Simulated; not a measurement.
Reaction (formal exchange of groups at a P–N bond): `P[NH][ZnH]` + `[CH3][InH2]` → `[CH3][InH][PH2]` + `[NH2][ZnH]`

Program: an electronic-structure code. Geometries: PBE0-D4/def2-TZVP. ΔE: electronic, gas phase. CCSD(T)/CBS adds triple-zeta CCSD(T) − MP2 to the extrapolated MP2 energy (def2 sets, frozen cores). Functionals use def2-TZVPP. Elements past krypton have def2 core potentials. For In outer-core shells are correlated without core-valence functions, which leaves a few kJ/mol of doubt a bond. Scalar relativity is left out up to krypton. One conformer a species, not always the lowest.

(1) Is it downhill or uphill in electronic energy at CCSD(T)/CBS, and by how much? (Estimate.)

(2) What do these levels give: PBE-QIDH, PBE, MP2/def2-SVP, CCSD/def2-SVP, CCSD(T)/def2-TZVPP, HF/def2-QZVPP? (An estimate is asked.)

Largest T1 diagnostic among the species: 0.016.

Answers

(1) Computed: Downhill: ΔE = -78.4 kJ/mol.

(2) Computed: PBE-QIDH -75.7, PBE -82.4, MP2/def2-SVP -68.0, CCSD/def2-SVP -65.0, CCSD(T)/def2-TZVPP -74.7, HF/def2-QZVPP -54.0 kJ/mol.

In def2-TZVPP, CCSD(T) changes the Hartree–Fock value by −19.6 kJ/mol (the triples alone add −2.8 kJ/mol) and MP2 by −24.2 kJ/mol. Leaving LDA and LC-ωPBE aside and taking each functional with its dispersion term where it has one, the values, not all of them listed here, spread over 15.7 kJ/mol, from PBE-D4 to CAM-B3LYP-D4. LDA lies +4.7 kJ/mol from PBE without D4. From BLYP to BHLYP (50 % exact exchange), in def2-TZVPP and without D4, ΔE moves by +10.3 kJ/mol.

Wall times of runs on species here (5 to 9 atoms): CCSD(T)/def2-SVP single point (2 runs), 2.3 to 3.4 s each; PBE0-D4/def2-TZVPP single point (4 runs), 1.3 to 3.5 s each; MP2/def2-QZVPP single point (2 runs), 14 to 18 s each; PBE0-D4/def2-TZVP vibrational analysis (4 runs), 24 s to 1.9 min each. They ran on 2 threads of Arm Neoverse V1 or Arm Neoverse V2 (where recorded). Some hosts were shared, and the program was a development build.
